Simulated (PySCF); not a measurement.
## From computed data to an observable: dipole moment from atomic charges

Al(H)3(OH2) (AlH₅O), SMILES O.[AlH3] (of its parts, which are bonded in the computed structure), neutral, multiplicity 1. Atoms are numbered in the order given.

```xyz
7

Al    -0.7862    -0.0160     0.0000
H     -1.2454     1.5050     0.0000
H     -0.8815    -0.8365     1.3694
H     -0.8815    -0.8365    -1.3694
O      1.2474     0.1237     0.0000
H      1.6251    -0.3071     0.7802
H      1.6251    -0.3071    -0.7802
```

Geometry optimised at TPSSh-D3(BJ)/def2-TZVP.

Charges (e) from ωB97X/def2-TZVPD run with PySCF:

```csv
atom,ESP fit,IAO
Al1,0.707,0.555
H2,-0.276,-0.242
H3,-0.318,-0.256
H4,-0.318,-0.256
O5,-0.617,-0.604
H6,0.411,0.402
H7,0.411,0.402
```

The dipole moment of the full density is 4.49 D.

Question: What dipole moment does each set of point charges give, and which comes closer to that of the density?

Answer: 
μ = Σ q r, and 1 e Å = 4.8032 D.
ESP fit: Σ q r = (0.915, -0.223, 0.000) e Å, |μ| = 4.52 D.
IAO: Σ q r = (0.870, -0.266, 0.000) e Å, |μ| = 4.37 D.
ESP fit comes closer in size. Point charges leave out the atoms' own dipoles (lone pairs, polarised bonds); fits to the potential absorb them, partitions of the density don't.
